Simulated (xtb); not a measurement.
xtb input (GFN1-xTB):

```bash
xtb mol.xyz --gfn 1 --sp --chrg 0 --uhf 1
```
mol.xyz:
```
13

C      1.97518457     0.44431675    -0.48896210
C      1.04352864    -0.45606748     0.22657747
B     -0.52149741    -0.10149363     0.11799552
N     -1.44833039    -0.93857831     0.78867027
N     -0.94471770     1.01827110    -0.63006881
H      2.22844983     0.27816808    -1.52737287
H      2.36373562     1.33740453    -0.01835835
H      1.28651316    -0.48081253     1.29624833
H      1.15818634    -1.48556287    -0.13514393
H     -2.44392490    -0.79993317     0.78060660
H     -1.16144948    -1.73806766     1.32414381
H     -1.90252791     1.30129094    -0.74286218
H     -0.28243826     1.60763574    -1.10314147
```

Output:

```
           -------------------------------------------------
          |                Calculation Setup                |
           -------------------------------------------------

           -------------------------------------------------
          |                 G F N 1 - x T B                 |
           -------------------------------------------------

        Reference                      10.1021/acs.jctc.7b00118
      * Hamiltonian:
        H0-scaling (s, p, d)           1.850000    2.250000    2.000000
        zeta-weighting                 0.000000
      * Dispersion:
        s8                             2.400000
        a1                             0.630000
        a2                             5.000000
        s9                             0.000000
      * Repulsion:
        kExp                           1.500000
        rExp                           1.000000
      * Coulomb:
        alpha                          2.000000
        third order                    atomic
        anisotropic                    false
      * Halogen bond correction:
        rad-scale                      1.300000
        damping                        0.440000

          ...................................................
          :                      SETUP                      :
          :.................................................:
          :  # basis functions                  36          :
          :  # atomic orbitals                  36          :
          :  # shells                           26          :
          :  # electrons                        29          :
          :  # halogen bonds                     0          :
          :  max. iterations                   250          :
          :  Hamiltonian                  GFN1-xTB          :
          :  restarted?                      false          :
          :  GBSA solvation                  false          :
          :  PC potential                    false          :
          :  electronic temp.          300.0000000     K    :
          :  accuracy                    1.0000000          :
          :  -> integral cutoff          0.2500000E+02      :
          :  -> integral neglect         0.1000000E-07      :
          :  -> SCF convergence          0.1000000E-05 Eh   :
          :  -> wf. convergence          0.2000000E-04 e    :
          :  Broyden damping             0.4000000          :
          :  net charge                          0          :
          :  unpaired electrons                  1          :
          ...................................................

 iter      E             dE          RMSdq      gap      omega  full diag
   1    -16.5474723 -0.165475E+02  0.804E+00    5.44       0.0  T
   2    -16.5766417 -0.291694E-01  0.480E+00    4.64       1.0  T
   3    -16.5769700 -0.328290E-03  0.507E-01    4.05       1.0  T
   4    -16.5783208 -0.135074E-02  0.140E-01    4.35       1.0  T
   5    -16.5784401 -0.119312E-03  0.394E-02    4.28       1.0  T
   6    -16.5784541 -0.140659E-04  0.477E-03    4.31       5.8  T
   7    -16.5784542 -0.925150E-07  0.203E-03    4.31      13.6  T
   8    -16.5784543 -0.333554E-07  0.152E-04    4.31     181.9  T
   9    -16.5784543 -0.163709E-09  0.351E-05    4.31     790.8  T

   *** convergence criteria satisfied after 9 iterations ***

         #    Occupation            Energy/Eh            Energy/eV
      -------------------------------------------------------------
         1        2.0000           -0.7451294             -20.2760
       ...           ...                  ...                  ...
         9        2.0000           -0.5022747             -13.6676
        10        2.0000           -0.4787877             -13.0285
        11        2.0000           -0.4683164             -12.7435
        12        2.0000           -0.4551409             -12.3850
        13        2.0000           -0.4373084             -11.8998
        14        2.0000           -0.3946971             -10.7403
        15        1.0000           -0.3159659              -8.5979 (HOMO)
        16                         -0.1574189              -4.2836 (LUMO)
        17                         -0.1130511              -3.0763
        18                         -0.1094459              -2.9782
        19                         -0.0884720              -2.4074
        20                         -0.0828522              -2.2545
       ...                                ...                  ...
        36                          0.6674928              18.1634
      -------------------------------------------------------------
                  HL-Gap            0.1585470 Eh            4.3143 eV
             Fermi-level           -0.2960120 Eh           -8.0549 eV

 SCC (total)                   0 d,  0 h,  0 min,  0.009 sec
 SCC setup                      ...        0 min,  0.000 sec (  1.228%)
 Dispersion                     ...        0 min,  0.000 sec (  0.621%)
 classical contributions        ...        0 min,  0.000 sec (  0.272%)
 integral evaluation            ...        0 min,  0.003 sec ( 34.394%)
 iterations                     ...        0 min,  0.002 sec ( 23.121%)
 molecular gradient             ...        0 min,  0.003 sec ( 39.072%)
 printout                       ...        0 min,  0.000 sec (  1.195%)

         :::::::::::::::::::::::::::::::::::::::::::::::::::::
         ::                     SUMMARY                     ::
         :::::::::::::::::::::::::::::::::::::::::::::::::::::
         :: total energy             -16.363067659401 Eh    ::
         :: gradient norm              0.008327416806 Eh/a0 ::
         :: HOMO-LUMO gap              4.314283654771 eV    ::
         ::.................................................::
         :: SCC energy               -16.578454256372 Eh    ::
         :: -> electrostatic           0.034772034837 Eh    ::
         :: repulsion energy           0.219388098999 Eh    ::
         :: dispersion energy         -0.004001502028 Eh    ::
         :: halogen bond corr.         0.000000000000 Eh    ::
         :: add. restraining           0.000000000000 Eh    ::
         :: total charge               0.000000000000 e     ::
         :::::::::::::::::::::::::::::::::::::::::::::::::::::

           -------------------------------------------------
          |                Property Printout                |
           -------------------------------------------------

    * Orbital Energies and Occupations

         #    Occupation            Energy/Eh            Energy/eV
      -------------------------------------------------------------
         1        2.0000           -0.7451294             -20.2760
       ...           ...                  ...                  ...
         3        2.0000           -0.6159515             -16.7609
         4        2.0000           -0.5795540             -15.7705
         5        2.0000           -0.5640222             -15.3478
         6        2.0000           -0.5542444             -15.0818
         7        2.0000           -0.5434126             -14.7870
         8        2.0000           -0.5267173             -14.3327
         9        2.0000           -0.5022747             -13.6676
        10        2.0000           -0.4787877             -13.0285
        11        2.0000           -0.4683164             -12.7435
        12        2.0000           -0.4551409             -12.3850
        13        2.0000           -0.4373084             -11.8998
        14        2.0000           -0.3946971             -10.7403
        15        1.0000           -0.3159659              -8.5979 (HOMO)
        16                         -0.1574189              -4.2836 (LUMO)
        17                         -0.1130511              -3.0763
Note: The following floating-point exceptions are signalling: IEEE_DENORMAL
normal termination of xtb
        18                         -0.1094459              -2.9782
        19                         -0.0884720              -2.4074
        20                         -0.0828522              -2.2545
        21                         -0.0558562              -1.5199
        22                         -0.0496333              -1.3506
        23                         -0.0296487              -0.8068
        24                         -0.0222704              -0.6060
        25                          0.1483630               4.0372
        26                          0.1830303               4.9805
       ...                                ...                  ...
        36                          0.6674928              18.1634
      -------------------------------------------------------------
                  HL-Gap            0.1585470 Eh            4.3143 eV
             Fermi-level           -0.2960120 Eh           -8.0549 eV

  Mulliken/CM5 charges         n(s)   n(p)   n(d)
     1C    -0.12693 -0.22709   1.056  3.070  0.000
     2C    -0.11567 -0.15447   1.039  3.076  0.000
     3B     0.35442  0.24876   0.882  1.764  0.000
     4N    -0.51171 -0.90022   1.426  4.085  0.000
     5N    -0.50332 -0.89071   1.426  4.077  0.000
     6H     0.01831  0.07106   0.982  0.000  0.000
     7H     0.01831  0.07106   0.982  0.000  0.000
     8H     0.02735  0.08916   0.973  0.000  0.000
     9H     0.02735  0.08916   0.973  0.000  0.000
    10H     0.20466  0.40239   0.795  0.000  0.000
    11H     0.20201  0.39936   0.798  0.000  0.000
    12H     0.20332  0.40114   0.797  0.000  0.000
    13H     0.20191  0.40040   0.798  0.000  0.000

Wiberg/Mayer (AO) data.
largest (>0.10) Wiberg bond orders for each atom

 ---------------------------------------------------------------------------
     #   Z sym  total        # sym  WBO       # sym  WBO       # sym  WBO
 ---------------------------------------------------------------------------
     1   6 C    3.254 --     2 C    1.140     7 H    0.989     6 H    0.989
     2   6 C    3.982 --     1 C    1.140     9 H    0.956     8 H    0.956
                             3 B    0.893
     3   5 B    3.445 --     5 N    1.222     4 N    1.200     2 C    0.893
     4   7 N    3.163 --     3 B    1.200    11 H    0.937    10 H    0.933
     5   7 N    3.181 --     3 B    1.222    12 H    0.934    13 H    0.931
     6   1 H    1.006 --     1 C    0.989
     7   1 H    1.006 --     1 C    0.989
     8   1 H    1.009 --     2 C    0.956
     9   1 H    1.009 --     2 C    0.956
    10   1 H    0.959 --     4 N    0.933
    11   1 H    0.963 --     4 N    0.937
    12   1 H    0.959 --     5 N    0.934
    13   1 H    0.972 --     5 N    0.931
 ---------------------------------------------------------------------------

Topologies differ in total number of bonds
Writing topology from bond orders to xtbtopo.mol

 dipole moment from electron density (au)
     X       Y       Z
  -0.8671  -0.0377   0.1042  total (Debye):    2.222

           -------------------------------------------------
          | TOTAL ENERGY              -16.363067659401 Eh   |
          | GRADIENT NORM               0.008327416806 Eh/α |
          | HOMO-LUMO GAP               4.314283654771 eV   |
           -------------------------------------------------

------------------------------------------------------------------------
------------------------------------------------------------------------
 total:
 SCF:
```
